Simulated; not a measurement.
**Molecular dynamics of C2H6FNOSSi**

Input:

```yaml
crystal:
  periodic: [false, false, false]
  atoms:
    - { symbol: O, position_ang: [0.314836, 0.704975, 1.760853] }
    - { symbol: C, position_ang: [0.31553, 0.520906, 0.527372] }
    - { symbol: "N", position_ang: [0.015147, -0.658237, -0.167922] }
    - { symbol: Si, position_ang: [-0.335808, -2.216718, 0.55001] }
    - { symbol: C, position_ang: [0.646367, 1.638558, -0.572751] }
    - { symbol: F, position_ang: [0.655285, 0.988973, -1.834792] }
    - { symbol: S, position_ang: [-0.512145, 3.041745, -0.51915] }
    - { symbol: H, position_ang: [0.179448, -0.45273, -1.184042] }
    - { symbol: H, position_ang: [-0.714748, -3.095637, -0.530084] }
    - { symbol: H, position_ang: [0.826499, -2.746655, 1.2285] }
    - { symbol: H, position_ang: [-1.418937, -2.077855, 1.495938] }
    - { symbol: H, position_ang: [1.661091, 2.054824, -0.379345] }
    - { symbol: H, position_ang: [-1.612163, 2.26305, -0.359887] }
magnetization:
  spin_polarized: true
basis:
  gaussian: { orbitals: STO-3G }
hamiltonian:
  xc: pbe0
  dispersion: d4
md:
  timestep: 2.5
  n_steps: 40
  ensemble: nve
  temperature: 3000.0
  initial_velocities: maxwell_boltzmann
  seed: 781104
```

Run as:

```bash
$ dft run input.yaml --threads 1 --pin off --max-ram 2048MiB --backend cpu --events-out ev --progress --plain --runs-dir out
```

It starts from a relaxed structure.

Output, in part (step lines, the closing report, with atoms numbered from 0):

```
md step     0: t =     0.00 fs  T =  3000.0 K  F+E_penalty+E_count = -26799.92267032 eV  E_kin = 4.265580 eV  conserved = -26795.65709036 eV  (28 SCF iters)
[... lines left out ...]
Total energy: -26779.84796630 eV, -984.1412607287 hartree
Atom 0 at    -0.008164    -0.211871     1.060641 Å, force    -6.048299     1.389272     0.498268 eV/Å
Atom 1 at    -1.214323     0.104200     1.105100 Å, force     5.951323    -1.581930    -0.190694 eV/Å
Atom 2 at    -6.122267     0.035723     2.865928 Å, force     0.002034     0.000091    -0.000786 eV/Å
Atom 3 at     0.154875    -4.690744     2.604977 Å, force    -0.323689     3.182358     5.799262 eV/Å
Atom 4 at    -0.788468     1.678963    -1.202254 Å, force     1.452400    -5.599262    -3.610057 eV/Å
Atom 5 at     0.427805     0.909885    -1.082445 Å, force    -2.717733     2.426579     0.392913 eV/Å
Atom 6 at    -0.735209     3.172620    -0.489560 Å, force     1.429164     5.272708     2.377636 eV/Å
Atom 7 at    88.582661    67.811255  -113.187824 Å, force    -0.000002     0.000001    -0.000002 eV/Å
Atom 8 at    -0.265456    -5.815563     2.022595 Å, force    -0.963564    -3.171127    -1.874786 eV/Å
Atom 9 at     1.138751    -5.086576     3.739083 Å, force    -0.971127     0.497810    -1.864229 eV/Å
Atom 10 at    -1.100490    -4.255261     3.528291 Å, force     2.258819    -0.498898    -2.065094 eV/Å
Atom 11 at    35.386752    14.869566     2.745854 Å, force     0.000000    -0.000001    -0.000001 eV/Å
Atom 12 at    -1.372952     4.074147    -1.380846 Å, force    -0.069325    -1.917600     0.537570 eV/Å
Dipole moment:     0.117417     0.438673    -0.171340 e Å
```

The steps, from the saved trajectory:

```csv
time (fs),T (K),potential energy less start (eV),conserved less start (meV/atom)
0,3000,0.000,0.00
2.5,2389,1.952,83.26
5,2158,2.876,129.14
7.5,1691,3.533,128.59
10,2196,3.207,158.74
12.5,4249,6.441,632.08
15,9845,10.090,1524.80
17.5,9646,9.619,1466.81
20,9997,8.125,1390.33
22.5,44333,20.984,6134.92
25,171974,14.234,19576.24
27.5,169531,18.213,19615.17
30,169786,17.403,19582.62
32.5,171056,15.600,19582.84
35,171516,14.836,19574.45
37.5,170784,16.185,19598.17
40,169943,17.195,19583.79
42.5,168986,18.604,19587.57
45,168276,19.710,19594.89
47.5,168096,19.807,19582.76
50,167728,20.561,19596.87
52.5,168078,19.819,19578.14
55,168469,19.282,19579.53
57.5,168664,19.059,19583.67
60,168672,18.915,19573.51
62.5,167962,20.242,19597.89
65,168199,19.611,19575.34
67.5,168429,19.336,19579.31
70,168707,18.946,19579.69
72.5,168865,18.586,19569.31
75,168394,19.541,19591.26
77.5,168229,19.669,19583.06
80,167878,20.297,19592.94
82.5,168178,19.733,19582.37
85,168350,19.458,19579.98
87.5,168429,19.443,19587.50
90,168658,19.066,19583.51
92.5,168369,19.613,19594.00
95,168434,19.424,19586.65
97.5,168128,19.794,19581.60
100,167958,20.075,19584.57
```

All steps were run. The conserved energy changed by up to 20000 meV per atom, so the integration failed: the time step of 2.5 fs is too long for the fastest motions that this run met, and the later frames carry no physical meaning.

Parted: C2–N3 1.40 → 5.21 Å, C2–C5 1.60 → 2.83 Å, N3–Si4 1.75 → 7.86 Å, N3–H8 1.05 → 164.41 Å, C5–H12 1.11 → 38.71 Å. It ends as CHFS + CO + H + H + H3Si + N. Pairs count as bonded within 1.25 times the sum of covalent radii (0.12 Å more for H–H).

Last frame:

```xyz
13
Properties=species:S:1:pos:R:3
O -0.008 -0.212 1.061
C -1.214 0.104 1.105
N -6.122 0.036 2.866
Si 0.155 -4.691 2.605
C -0.788 1.679 -1.202
F 0.428 0.910 -1.082
S -0.735 3.173 -0.490
H 88.583 67.811 -113.188
H -0.266 -5.816 2.023
H 1.139 -5.087 3.739
H -1.101 -4.255 3.528
H 35.387 14.870 2.746
H -1.373 4.074 -1.381
```

The run took 5.7 min on 1 thread of Arm Neoverse V2, with other jobs on the host, peak memory 0.28 GiB.
